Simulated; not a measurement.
Reaction (ligand exchange at the Si–S bond): `O[SiH](O)S[SiH](O)Cl` + `CN[SiH3]` → `CN([SiH3])[SiH](O)O` + `O[SiH](S)Cl`

Computed with an electronic-structure code on PBE0-D4/def2-TZVP structures; ΔE is electronic, products minus reactants. CCSD(T)/CBS adds triple-zeta CCSD(T) − MP2 to the extrapolated MP2 energy (def2 sets, frozen cores). DFT in def2-TZVPP. Each species was taken in one conformer, which may not be the lowest.

```
             level  ΔE (kJ/mol)
            PBE-D4          9.3
               PBE          8.7
SCS-MP2/def2-TZVPP         -5.3
   CCSD/def2-TZVPP         -7.8
     HF/def2-QZVPP         -6.6
      HF/CBS(def2)         -6.7
     MP2/CBS(def2)          2.2
    CCSD/CBS(def2)         -3.2
```

Task: What does CCSD(T)/CBS give? (Estimate.)

Result: the program gave: -1.8 kJ/mol. The listed levels differ from it by 11.1, 10.5, -3.5, -6.0, -4.8, -4.9, 4.0, -1.4 kJ/mol.

Largest T1 diagnostic among the species: 0.012.

CCSD(T)/CBS has its own doubt, a few kJ/mol and more with outer-core shells, so smaller differences from it don't rank the levels.

Wall times of runs on species here: PBE0-D4/def2-TZVP vibrational analysis (2 runs), 1.8 to 2.8 min each. They ran on 2 threads of Arm Neoverse V1 (where recorded). Some shared hosts; development build.
